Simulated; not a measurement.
Question: Method: scalar-relativistic Kohn-Sham, LDA (Slater exchange, Perdew-Wang correlation), spin-polarised, spherical densities, finite nucleus; open shells are filled with parallel spins first (spin-orbit coupling, left out, can overturn this in heavy ions); Fermi nuclear charge, rms radius of each element as measured or else 0.836 A^(1/3) + 0.57 fm; computed with a radial shooting solver on a logarithmic mesh with Libxc functionals. Response by self-consistent Sternheimer equations with the Hartree and adiabatic LDA kernel, the relativistic mass of each level held fixed and spin-orbit coupling left out. For heavy and open-shell atoms this level of theory can miss by tens of per cent. Estimate the static dipole polarisabilities of Rf5+ ([Rn] 5f13) and Rf4+ ([Rn] 5f14) and the C6 coefficients of the three pairs.

Answer: alpha = 3.761 and 4.530 bohr^3; C6 = 22.68 (Rf5+-Rf5+), 25.65 (Rf5+-Rf4+), 29.06 (Rf4+-Rf4+) hartree bohr^6.

Of two timed runs behind this, the shorter took 3.7 s of wall time and the longer 3.8 s, on one thread (processor not recorded).
